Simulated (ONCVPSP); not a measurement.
Scattering properties, ONCV potential for Ca

ONCVPSP 4.0.1 input, shortened (lines: element, Z, core and valence counts, functional; n l f; lmax; l rc ep ncon nbas qcut; lloc lpopt rc5 dvloc0; l nproj debl; icmod fcfact rcfact), PBE, scalar-relativistic:

```
  Ca 20.00    5    1        4      upf
    1    0    2.00
    2    0    2.00
    2    1    6.00
    3    0    2.00
    3    1    6.00
    4    0    1.75
    2
    0    2.85    0.00    4    8    2.90
    1    2.50    0.32    4    9    4.00
    2    2.55    0.04    3    7    3.20
    4    5    1.90    0.00
    0    3    2.80
    1    3    2.20
    2    2    0.80
    3    5.50    1.20
```

In the d channel the program set the typed energies aside and used -0.125, 0.675 Ha.

The phase is arctan(r·R′/R) of the radial function R(r), unwrapped; energies in Ha, scanned from -2 to 5 Ha. A pole is an energy at which the radial function vanishes at the test radius. The pseudo phase is shifted by a multiple of π to meet the all-electron one at the reference energy, and phase errors are pseudo minus all-electron; the curves can meet again beyond the range given. Levels narrower than the energy grid can be missing from the lists of poles.

Problem. For each channel, where are the poles, and over which energies does the pseudopotential scatter like the atom?

Solution.

```csv
channel,radius (bohr),reference energy (Ha),"poles, all-electron","poles, pseudo",unbroken range about the reference energy with phases within 0.05 rad,phase error 1 Ha above the reference energy (rad)
s,2.89,-0.18,"-1.77, 0.97, 4.60","0.94, 3.85, 4.63",-1.6 to 3.8,-0.006
p,2.54,0.32,"-1.00, 2.12","-1.33, 2.12",above -0.7,-0.001
d,2.58,-0.13,"0.12, 2.56","0.12, 2.53",below 3.5,-0.005
```

Note: ghosts flagged at negative energy: p at -39.1 eV; GHOST(+) flagged for s at 103.9 eV. A true bound ghost makes a file unfit for plane-wave use.

Phases in the p channel:

| E (Ha) | all-electron | pseudo |
| --- | --- | --- |
| -1.98 | 1.267 | 1.182 |
| -1.80 | 1.231 | 1.043 |
| -1.62 | 1.173 | 0.358 |
| -1.44 | 1.052 | -1.357 |
| -1.26 | 0.531 | -1.641 |
| -1.08 | -1.365 | -1.745 |
| -0.90 | -1.703 | -1.815 |
| -0.72 | -1.828 | -1.880 |
| -0.54 | -1.925 | -1.955 |
| -0.36 | -2.036 | -2.054 |
| -0.18 | -2.193 | -2.204 |
| 0.00 | -2.452 | -2.458 |
| 0.18 | -2.907 | -2.908 |
| 0.36 | -3.515 | -3.515 |
| 0.54 | -3.973 | -3.974 |
| 0.72 | -4.231 | -4.232 |
| 0.90 | -4.380 | -4.381 |
| 1.08 | -4.475 | -4.476 |
| 1.26 | -4.541 | -4.542 |
| 1.44 | -4.590 | -4.591 |
| 1.62 | -4.630 | -4.630 |
| 1.80 | -4.663 | -4.663 |
| 1.98 | -4.691 | -4.692 |
| 2.16 | -4.718 | -4.718 |
| 2.34 | -4.743 | -4.743 |
| 2.52 | -4.769 | -4.769 |
| 2.70 | -4.796 | -4.796 |
| 2.88 | -4.827 | -4.827 |
| 3.06 | -4.863 | -4.863 |
| 3.24 | -4.910 | -4.910 |
| 3.42 | -4.975 | -4.976 |
| 3.60 | -5.077 | -5.078 |
| 3.78 | -5.263 | -5.266 |
| 3.96 | -5.674 | -5.681 |
| 4.14 | -6.489 | -6.497 |
| 4.32 | -7.124 | -7.126 |
| 4.50 | -7.400 | -7.401 |
| 4.68 | -7.536 | -7.536 |
| 4.86 | -7.615 | -7.615 |

The ONCVPSP run behind this took 5.7 s of wall time on one thread (processor not recorded).
